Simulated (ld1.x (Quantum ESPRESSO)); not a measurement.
**Configuration tests for U (Z = 92) (RRKJ)**

| Item | Value |
| --- | --- |
| Element | U (Z = 92) |
| Generator | ld1.x (Quantum ESPRESSO) 7.5 |
| Type | norm-conserving RRKJ (Kleinman–Bylander form) |
| Functional | PBE |
| Relativity | scalar-relativistic |
| Frozen core | [Xe] 4f14 |
| Valence charge | 24 |
| Reference configuration | 5d10 5f3 6s2 6p6 6d1 7s1 7p0 (charge +1) |
| Partial waves | 6s (bound): rc 1.55 bohr; 5d (bound): rc 1.10 bohr; 5f (bound): rc 1.25 bohr; 6p (bound): rc 2.00 bohr |
| Local potential | the p channel |
| Core correction | Bessel-smoothed model core inside 0.85 bohr |
| rho0 | 0.005 |

Occupied shells without a wave of their own: 6d, 7s. They enter only through the test configuration that unscreens the potential, and ld1.x also counts them in the model core charge.

Energies are relative to the spin-unpolarised reference configuration 5d10 5f3 6s2 6p6 6d1 7s1 7p0; without spin polarisation the order of configurations can differ from experiment. Not all tests gave a result: 1 of 7 tests not solved or not reliable. Left out of the table: 5d10 5f3 6s2 6p6 6d1 7s0 7p1 (solver errors, printed error -2.3 eV). The frozen-core shift is the all-electron ΔE with the core orbitals held at their reference shape minus the fully relaxed ΔE.

ld1.x takes every shell without a wave as core, so the model core holds the 6d, 7s electrons as well and exchange and correlation see them twice. This cancels in the reference configuration, but the file is broken for other ones, and its errors say nothing about a proper core correction.

```json
{"valence configuration": "5d10 5f3 6s2 6p6 6d1 7s2 7p0", "charge": "0", "ΔE all-electron (eV)": "-6.706", "error AE − PS (meV)": "+59", "frozen-core shift (meV)": "-3.8"}
{"valence configuration": "5d10 5f3 6s2 6p6 6d1 7s0 7p0", "charge": "+2", "ΔE all-electron (eV)": "12.048", "error AE − PS (meV)": "-250", "frozen-core shift (meV)": "+5.7"}
{"valence configuration": "5d10 5f3 6s2 6p6 6d0 7s0 7p0", "charge": "+3", "ΔE all-electron (eV)": "30.194", "error AE − PS (meV)": "+1548", "frozen-core shift (meV)": "+10"}
{"valence configuration": "5d10 5f3 6s2 6p6 6d2 7s1 7p0", "charge": "0", "ΔE all-electron (eV)": "-4.732", "error AE − PS (meV)": "-964", "frozen-core shift (meV)": "-1.6"}
{"valence configuration": "5d10 5f3 6s2 6p5 6d1 7s2 7p0", "charge": "+1", "ΔE all-electron (eV)": "20.882", "error AE − PS (meV)": "+96", "frozen-core shift (meV)": "+29"}
{"valence configuration": "5d10 5f2 6s2 6p6 6d1 7s2 7p0", "charge": "+1", "ΔE all-electron (eV)": "1.790", "error AE − PS (meV)": "+194", "frozen-core shift (meV)": "-59"}
```

These tests converged, but a pseudo level misses the all-electron one widely, so the file describes the atom poorly there or has found another state: 5d10 5f3 6s2 6p6 6d1 7s2 7p0: 6d by 1.1 eV. A variational frozen-core shift is positive and of second order in the change. This column holds negative values, so the frozen-core run of ld1.x carries numerical noise or an error of first order here, and the column gives no more than the rough size of the effect.

The potential misses its own reference levels by up to 1.3 eV, so it is not fit for use.

Run time: the calculation behind this took 4.3 s of wall time on one thread (processor not recorded).
